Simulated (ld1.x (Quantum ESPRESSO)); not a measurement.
Pseudopotential generation for U (Z = 92): PAW, PW91, scalar-relativistic.

```
Element                 : uranium (U)
Generator               : ld1.x (Quantum ESPRESSO) 7.5
Type                    : PAW
Functional              : PW91
Relativity              : scalar-relativistic
Frozen core             : [Xe] 4f14 5d10 6s2
Valence charge          : 12
Reference configuration : 5f4 6p6 6d0 7s2 7p0
Partial waves           : 7s (bound): rcut 3.35, rcutus 3.80 bohr; 7s channel at 0.6 Ry: rcut 3.35, rcutus 3.80 bohr; 6p (bound): rcut 2.70, rcutus 2.90 bohr; 7p (bound, empty): rcut 2.70, rcutus 2.90 bohr; 6d (bound, empty): rcut 2.35, rcutus 3.10 bohr; 6d channel at 5.25 Ry: rcut 2.35, rcutus 3.10 bohr; 5f (bound): rcut 0.90, rcutus 1.20 bohr; 5f channel at 2.85 Ry: rcut 0.90, rcutus 1.20 bohr
Local potential         : all-electron potential smoothed inside 2.00 bohr (lloc = -2)
Core correction         : Bessel-smoothed model core, default radius (core density twice the valence density)
Augmentation charge     : BESSEL, radius 0.85 bohr
```

All-electron outer shells of the reference configuration (PW91, scalar-relativistic, ld1.x):

```json
{"shell": "5d", "level (eV)": "-95.39", "outermost node (bohr)": "0.43", "outermost maximum (bohr)": "0.80"}
{"shell": "6s", "level (eV)": "-45.41", "outermost node (bohr)": "0.78", "outermost maximum (bohr)": "1.35"}
{"shell": "6p", "level (eV)": "-21.36", "outermost node (bohr)": "0.89", "outermost maximum (bohr)": "1.63"}
{"shell": "7s", "level (eV)": "-3.87", "outermost node (bohr)": "1.77", "outermost maximum (bohr)": "3.59"}
{"shell": "6d", "level (eV)": "-1.65", "outermost node (bohr)": "1.08", "outermost maximum (bohr)": "2.53"}
{"shell": "7p", "level (eV)": "-1.07", "outermost node (bohr)": "2.27", "outermost maximum (bohr)": "5.22"}
{"shell": "5f", "level (eV)": "-0.85", "outermost node (bohr)": "0.44", "outermost maximum (bohr)": "1.08"}
```

Q: Does this generation succeed?

A: No. ld1.x (Quantum ESPRESSO) 7.5 stopped with "new_paw_hamiltonian: negative rho": the spherical valence density built from the smooth waves and the augmentation charge turned negative at some radius.

Time and hardware: the calculation behind this lasted 0.22 s of wall time on one thread (processor not recorded).
